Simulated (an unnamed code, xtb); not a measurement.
One start, two levels: CH7FSi2 (intended: SMILES FC[SiH2][SiH3]), flat 2D drawing with 0.05 A of noise.

```xyz
11

F     -0.1765     2.6716    -2.4320
C     -0.1366     1.2840    -1.2964
Si     0.0089     0.0100     0.0052
Si     0.1042    -1.3150     1.2184
H      0.9300     1.1246    -1.5194
H     -1.1402     1.4970    -0.9503
H      1.4486    -0.2609    -0.4543
H     -1.3576     0.2254     0.4472
H      1.4589    -1.5541     0.9722
H     -1.2881    -1.1179     1.6270
H      0.1482    -2.5648     2.3825
```
Charge 0, spin multiplicity 1.

With GFN2-xTB in xtb the first stationary point (probably a shallow saddle point (27i cm⁻¹; another run reaches a lower structure with the same bonds); C1) lies 15.75 eV below the start; after following the imaginary mode down by a further 0.002 eV, the intended bonds are there; point group C1.

**Question.** What does PBE0/def2-TZVP, restricted as run in the unnamed code give from the same start?

**Answer.** The same connectivity: the first stationary point (minimum) lies 15.48 eV below the start; the intended bonds are there; point group C1.
Bonds (Å): F1–C2 1.391, C2–Si3 1.903, C2–H5 1.095, C2–H6 1.095, Si3–Si4 2.342, Si3–H7 1.488, Si3–H8 1.491, Si4–H9 1.488, Si4–H10 1.488, Si4–H11 1.486; angles (°): F1–C2–Si3 110.5, F1–C2–H5 108.1, F1–C2–H6 108.1, Si3–C2–H5 111.2, Si3–C2–H6 111.0, H5–C2–H6 107.8, C2–Si3–Si4 111.2, C2–Si3–H7 109.4, C2–Si3–H8 106.8, Si4–Si3–H7 110.5, Si4–Si3–H8 110.4, H7–Si3–H8 108.4, Si3–Si4–H9 109.7, Si3–Si4–H10 109.9 (the first ones only).  Bonds are judged by distance (1.2 times the sum of covalent radii, 1.32 for bridging hydrogen, 1.5 where pieces are held stiffly; atoms across a flat four-ring of two O, N, S or halogen bridges, and doubly bridged s-block atoms, are not joined).
